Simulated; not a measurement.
Results of a calculation; reference values are marked as such.
The seaborgium ion Sg2+, configuration [Rn] 5f14 6d3 7s1 (the NIST ground configuration).

Level of theory: scalar-relativistic Kohn-Sham, BLYP, spin-polarised, spherical densities, finite nucleus; open shells are filled with parallel spins first (spin-orbit coupling, left out, can overturn this in heavy ions); Fermi nuclear charge, rms radius 5.97 fm (estimated from 0.836 A^(1/3) + 0.57 fm) (a radial shooting solver on a logarithmic mesh with Libxc functionals).

Energy parts (eV):
| part | energy |
|---|---|
| total | -1100837.93 |
| kinetic | 1394632.31 |
| electron-nucleus | -2876143.00 |
| Hartree | 397412.19 |
| exchange-correlation | -16739.43 |

Orbitals (lengths in bohr, moments of r in powers of bohr; <r^-3> diverges for s and p1/2; r(90%) holds 90 % of the orbital's charge):
[
 {"orbital": "1s up", "occ.": "1", "eigenvalue (eV)": "-165730.6", "r(90%)": "0.0205", "<r^-3>": "-", "<r^2>": "0.0001702", "<r>": "0.01087"},
 {"orbital": "1s down", "occ.": "1", "eigenvalue (eV)": "-165730.6", "r(90%)": "0.0205", "<r^-3>": "-", "<r^2>": "0.0001702", "<r>": "0.01087"},
 {"orbital": "2s up", "occ.": "1", "eigenvalue (eV)": "-32865.39", "r(90%)": "0.0718", "<r^-3>": "-", "<r^2>": "0.002492", "<r>": "0.04558"},
 {"orbital": "2s down", "occ.": "1", "eigenvalue (eV)": "-32865.31", "r(90%)": "0.0718", "<r^-3>": "-", "<r^2>": "0.002492", "<r>": "0.04558"},
 {"orbital": "2p up", "occ.": "3", "eigenvalue (eV)": "-25623.08", "r(90%)": "0.0734", "<r^-3>": "89240", "<r^2>": "0.002455", "<r>": "0.04465"},
 {"orbital": "2p down", "occ.": "3", "eigenvalue (eV)": "-25623.01", "r(90%)": "0.0734", "<r^-3>": "89240", "<r^2>": "0.002455", "<r>": "0.04465"},
 {"orbital": "3s up", "occ.": "1", "eigenvalue (eV)": "-8676.589", "r(90%)": "0.174", "<r^-3>": "-", "<r^2>": "0.01609", "<r>": "0.1184"},
 {"orbital": "3s down", "occ.": "1", "eigenvalue (eV)": "-8676.562", "r(90%)": "0.174", "<r^-3>": "-", "<r^2>": "0.01609", "<r>": "0.1184"},
 {"orbital": "3p up", "occ.": "3", "eigenvalue (eV)": "-6726.422", "r(90%)": "0.189", "<r^-3>": "22930", "<r^2>": "0.01853", "<r>": "0.1262"},
 {"orbital": "3p down", "occ.": "3", "eigenvalue (eV)": "-6726.394", "r(90%)": "0.189", "<r^-3>": "22930", "<r^2>": "0.01853", "<r>": "0.1262"},
 {"orbital": "3d up", "occ.": "5", "eigenvalue (eV)": "-5398.176", "r(90%)": "0.179", "<r^-3>": "2179", "<r^2>": "0.01569", "<r>": "0.1159"},
 {"orbital": "3d down", "occ.": "5", "eigenvalue (eV)": "-5398.124", "r(90%)": "0.179", "<r^-3>": "2179", "<r^2>": "0.01569", "<r>": "0.1159"},
 {"orbital": "4s up", "occ.": "1", "eigenvalue (eV)": "-2405.998", "r(90%)": "0.362", "<r^-3>": "-", "<r^2>": "0.07228", "<r>": "0.2530"},
 {"orbital": "4s down", "occ.": "1", "eigenvalue (eV)": "-2405.931", "r(90%)": "0.362", "<r^-3>": "-", "<r^2>": "0.07228", "<r>": "0.2530"},
 {"orbital": "4p up", "occ.": "3", "eigenvalue (eV)": "-1773.230", "r(90%)": "0.403", "<r^-3>": "6482", "<r^2>": "0.08873", "<r>": "0.2796"},
 {"orbital": "4p down", "occ.": "3", "eigenvalue (eV)": "-1773.167", "r(90%)": "0.403", "<r^-3>": "6482", "<r^2>": "0.08873", "<r>": "0.2796"},
 {"orbital": "4d up", "occ.": "5", "eigenvalue (eV)": "-1267.119", "r(90%)": "0.425", "<r^-3>": "576.2", "<r^2>": "0.09570", "<r>": "0.2887"},
 {"orbital": "4d down", "occ.": "5", "eigenvalue (eV)": "-1267.046", "r(90%)": "0.425", "<r^-3>": "576.2", "<r^2>": "0.09569", "<r>": "0.2886"},
 {"orbital": "4f up", "occ.": "7", "eigenvalue (eV)": "-775.6617", "r(90%)": "0.421", "<r^-3>": "134.5", "<r^2>": "0.08820", "<r>": "0.2762"},
 {"orbital": "4f down", "occ.": "7", "eigenvalue (eV)": "-775.5926", "r(90%)": "0.421", "<r^-3>": "134.5", "<r^2>": "0.08819", "<r>": "0.2762"},
 {"orbital": "5s up", "occ.": "1", "eigenvalue (eV)": "-596.7603", "r(90%)": "0.712", "<r^-3>": "-", "<r^2>": "0.2860", "<r>": "0.5058"},
 {"orbital": "5s down", "occ.": "1", "eigenvalue (eV)": "-596.6061", "r(90%)": "0.712", "<r^-3>": "-", "<r^2>": "0.2860", "<r>": "0.5058"},
 {"orbital": "5p up", "occ.": "3", "eigenvalue (eV)": "-389.8512", "r(90%)": "0.821", "<r^-3>": "1764", "<r^2>": "0.3766", "<r>": "0.5793"},
 {"orbital": "5p down", "occ.": "3", "eigenvalue (eV)": "-389.7142", "r(90%)": "0.821", "<r^-3>": "1763", "<r^2>": "0.3766", "<r>": "0.5793"},
 {"orbital": "5d up", "occ.": "5", "eigenvalue (eV)": "-211.0568", "r(90%)": "0.957", "<r^-3>": "134.7", "<r^2>": "0.4966", "<r>": "0.6617"},
 {"orbital": "5d down", "occ.": "5", "eigenvalue (eV)": "-210.9130", "r(90%)": "0.956", "<r^-3>": "134.7", "<r^2>": "0.4961", "<r>": "0.6614"},
 {"orbital": "6s up", "occ.": "1", "eigenvalue (eV)": "-108.6905", "r(90%)": "1.53", "<r^-3>": "-", "<r^2>": "1.306", "<r>": "1.082"},
 {"orbital": "6s down", "occ.": "1", "eigenvalue (eV)": "-107.9716", "r(90%)": "1.52", "<r^-3>": "-", "<r^2>": "1.294", "<r>": "1.077"},
 {"orbital": "6p up", "occ.": "3", "eigenvalue (eV)": "-58.5983", "r(90%)": "1.97", "<r^-3>": "292.4", "<r^2>": "2.101", "<r>": "1.368"},
 {"orbital": "6p down", "occ.": "3", "eigenvalue (eV)": "-57.2157", "r(90%)": "1.95", "<r^-3>": "299.8", "<r^2>": "2.068", "<r>": "1.357"},
 {"orbital": "5f up", "occ.": "7", "eigenvalue (eV)": "-47.6258", "r(90%)": "1.34", "<r^-3>": "19.70", "<r^2>": "0.8862", "<r>": "0.8640"},
 {"orbital": "5f down", "occ.": "7", "eigenvalue (eV)": "-47.2403", "r(90%)": "1.32", "<r^-3>": "19.87", "<r^2>": "0.8723", "<r>": "0.8583"},
 {"orbital": "7s up", "occ.": "1", "eigenvalue (eV)": "-22.4869", "r(90%)": "3.75", "<r^-3>": "-", "<r^2>": "7.744", "<r>": "2.637"},
 {"orbital": "6d up", "occ.": "3", "eigenvalue (eV)": "-20.8381", "r(90%)": "3.09", "<r^-3>": "11.04", "<r^2>": "4.861", "<r>": "2.058"},
 {"orbital": "7s down", "occ.": "0", "eigenvalue (eV)": "-20.6263", "r(90%)": "3.85", "<r^-3>": "-", "<r^2>": "8.093", "<r>": "2.693"},
 {"orbital": "6d down", "occ.": "0", "eigenvalue (eV)": "-18.8386", "r(90%)": "3.15", "<r^-3>": "11.18", "<r^2>": "4.975", "<r>": "2.075"}
]

The highest occupied level is 6d up at -20.838 eV. The spin density at the nucleus is 908.6 e/bohr^3 (1s 2.4, 2s -3.4, 3s 1.9, 4s 2.5, 5s 1.1, 6s -79.5, 7s 983.5). Spin moment in Bohr magnetons: 4.

Time and hardware: the run behind this took 0.4 s of wall time on one thread (processor not recorded).
